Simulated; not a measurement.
The numbers below are computed, except where a source is named.
Question: Spin polarisation of the 5p3 shell in Te+. Start: [Kr] 4d10 5s2 5p(up 1.5, down 1.5); electrons of 5p are moved from spin down to spin up, other shells keep equal spins. Level of theory: scalar-relativistic Kohn-Sham, PBE, spin-polarised, spherical densities, point nucleus (a radial shooting solver on a logarithmic mesh with Libxc functionals). Estimate the energy gained and the exchange splitting at a moment of 3 Bohr magnetons.

Answer: At moment 3 the spin-polarisation energy is -1.714 eV and the 5p exchange splitting 2.301 eV, that is 0.767 eV per Bohr magneton; E = -I m^2/4 would give I = 0.762 eV.

Time and hardware: of two timed runs behind this, the shorter needed 0.29 s of wall time and the longer 0.3 s, on one thread (processor not recorded).
